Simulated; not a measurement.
`C=C(Cl)[SeH]` and `BC(=C)Cl` differ in one atom or group.

PBE0-D4/def2-TZVP geometries, multiplicity 1. Each molecule was computed in one conformer, which needn't be the lowest.

Scalar relativity is left out up to krypton. Spin–orbit coupling is left out; it splits and shifts lone-pair levels of the heavy atoms by tenths of an eV.

```csv
property,`C=C(Cl)[SeH]`
HOMO energy (PBE0/def2-TZVPP) / eV,-6.83
HOMO energy (ωB97M-V/def2-TZVPP) / eV,-8.96
size of the dipole moment (PBE/def2-TZVPP) / D,0.65
"ideal-gas entropy at 298 K and 1 bar (rigid rotor, harmonic PBE0-D4/def2-TZVP) / J/(mol·K)",317
HOMO–LUMO gap (ωB97M-V/def2-TZVPP) / eV,10.35
LUMO energy (PBE/def2-TZVPP) / eV,-1.63
```

**Question.** What does the change do to each property? (An estimate is asked.)

**Answer.** Computed: 
```
                                                                                  property  `BC(=C)Cl`  shift
                                                        HOMO energy (PBE0/def2-TZVPP) / eV       -7.88  -1.05
                                                     HOMO energy (ωB97M-V/def2-TZVPP) / eV      -10.04  -1.08
                                            size of the dipole moment (PBE/def2-TZVPP) / D        1.66   1.01
ideal-gas entropy at 298 K and 1 bar (rigid rotor, harmonic PBE0-D4/def2-TZVP) / J/(mol·K)         296    -21
                                                   HOMO–LUMO gap (ωB97M-V/def2-TZVPP) / eV        9.59  -0.76
                                                         LUMO energy (PBE/def2-TZVPP) / eV       -3.45  -1.82
```

With PBE0 the HOMO falls by 1.05 eV and the LUMO falls by 1.79 eV, so the gap narrows by about 0.74 eV. PBE moves the HOMO by -1.03 eV and ωB97M-V by -1.08 eV. The zero-point energy changes by 33.9 kJ/mol with +3 modes. Dipoles are sizes alone; their direction can turn.

Positive LUMOs are unbound, so they and the gaps depend on the basis.

Wall times of runs on species here (7 to 8 atoms): PBE0-D4/def2-TZVPP single point (2 runs), 2.8 to 4.2 s each; B97M-V/def2-TZVPP single point (2 runs), 10 to 13 s each; wB97M-V/def2-TZVPP single point (2 runs), 11 to 16 s each; PBE0-D4/def2-TZVP relaxation (2 runs), 21 to 38 s each; PBE0-D4/def2-TZVP vibrational analysis (2 runs), 99 s to 2.5 min each. They ran on 2 threads of Arm Neoverse V1. The hosts were shared, and the program was a development build.
